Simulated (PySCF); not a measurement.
A side-by-side comparison of computed properties.

First species: Hf(C5H4OH)Cl3, C5H5Cl3HfO (singlet state).
Bonds: Hf1–C2, Hf1–C4, Hf1–C5, Hf1–C6, Hf1–C7, Hf1–Cl13, Hf1–Cl14, Hf1–Cl15, C2–O3, C2–C4, C2–C7, C4–C5, C5–C6, C6–C7. Hydrogens: H8 on O3; H9 on C4; H10 on C5; H11 on C6; H12 on C7.

Second species: ZrCpBr3, C5H5Br3Zr (singlet state).
SMILES: `[Br][Zr+]1234([Br])([Br])<-[cH]5[cH]->1[cH]->2[cH-]->3[cH]->45`

Levels: B3LYP/def2-SVPD for HOMO energy, LUMO energy, HOMO–LUMO gap and static isotropic polarisability; TDDFT B3LYP/def2-SVPD for lowest singlet excitation; TDA B3LYP/def2-SVPD for lowest triplet excitation (Tamm–Dancoff); ΔSCF B3LYP/def2-SVPD for vertical ionisation energy and vertical electron affinity. Geometries: PBE0-D3(BJ)/def2-SVP. All species are isolated and taken at one optimised geometry (atoms past krypton carry core potentials, spin–orbit coupling is left out). Electronic properties by PySCF.

```json
{"property": "HOMO energy", "column X": "-7.26 eV", "column Y": "-7.57 eV"}
{"property": "LUMO energy", "column X": "-2.04 eV", "column Y": "-2.52 eV"}
{"property": "HOMO–LUMO gap", "column X": "5.22 eV", "column Y": "5.05 eV"}
{"property": "lowest singlet excitation", "column X": "4.29 eV", "column Y": "4.00 eV"}
{"property": "lowest triplet excitation (Tamm–Dancoff)", "column X": "3.88 eV", "column Y": "3.82 eV"}
{"property": "static isotropic polarisability", "column X": "135.5 au", "column Y": "158.4 au"}
{"property": "vertical ionisation energy", "column X": "9.09 eV", "column Y": "9.27 eV"}
{"property": "vertical electron affinity", "column X": "0.37 eV", "column Y": "0.96 eV"}
```

(1) Which column belongs to which species?

(2) How does each property change from the first species to the second?

## Answers

(1) Column X is the first species and column Y the second. The first has 15 atoms and 166 electrons, the second 14 and 180.

(2) HOMO energy -0.31 eV; LUMO energy -0.48 eV; HOMO–LUMO gap -0.17 eV; lowest singlet excitation -0.29 eV; lowest triplet excitation (Tamm–Dancoff) -0.06 eV; static isotropic polarisability +22.9 au; vertical ionisation energy +0.18 eV; vertical electron affinity +0.59 eV.

On the first: The principal polarisabilities are 131.2, 133.4 and 141.9 au; their mean is the isotropic value. −ε(LUMO) is 2.04 eV against a ΔSCF electron affinity of 0.37 eV. Atoms past krypton carry effective core potentials; spin–orbit coupling is left out.

On the second: The principal polarisabilities are 154.9, 159.1 and 161.1 au; their mean is the isotropic value. The vertical singlet–triplet gap S1 − T1 is 0.18 eV (TDDFT singlet less Tamm–Dancoff triplet). Atoms past krypton carry effective core potentials; spin–orbit coupling is left out.

Cost: of two timed runs behind this (TDDFT B3LYP/def2-SVPD; inputs of 14 to 15 atoms), the shorter took 7 min of wall time and the longer 18 min, on one thread of Arm Neoverse V1 or Arm Neoverse V2. The hosts were shared with other jobs.
